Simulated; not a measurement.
The numbers below are computed, except where a source is named.
Trend from Rf to Hs: ionisation energy by Delta-SCF between NIST ground configurations, and size. Code: a radial shooting solver on a logarithmic mesh with Libxc functionals. Model: scalar-relativistic Kohn-Sham, PBEsol, spin-polarised, spherical densities, finite nucleus; open shells are filled with parallel spins first (spin-orbit coupling, left out, can overturn this in heavy ions); Fermi nuclear charge, rms radius of each element as measured or else 0.836 A^(1/3) + 0.57 fm.

species,configuration,configuration of the ion,IE (eV),NIST (eV),kind,outermost,<r> outermost (bohr)
Rf,[Rn] 5f14 6d2 7s2,[Rn] 5f14 6d1 7s2,5.988,6.02,theory,7s,3.33
Db,[Rn] 5f14 6d3 7s2,[Rn] 5f14 6d2 7s2,7.223,6.8,theory,7s,3.20
Sg,[Rn] 5f14 6d4 7s2,[Rn] 5f14 6d3 7s2,8.397,7.8,semi-emp.,7s,3.10
Bh,[Rn] 5f14 6d5 7s2,[Rn] 5f14 6d4 7s2,9.531,7.7,semi-emp.,7s,3.00
Hs,[Rn] 5f14 6d6 7s2,[Rn] 5f14 6d5 7s2,8.023,7.6,semi-emp.,7s,2.86

Reference values: NIST Atomic Spectra Database (exp. = measured, semi-emp. = semi-empirical, theory = theoretical value adopted there). Open shells are spherical and high-spin; term and fine-structure splittings are not resolved. Spin-orbit splitting is averaged out at the scalar-relativistic level.

Cost: 10 timed runs behind this took 0.37 to 0.41 s of wall time each (median 0.4 s), on one thread (processor not recorded).
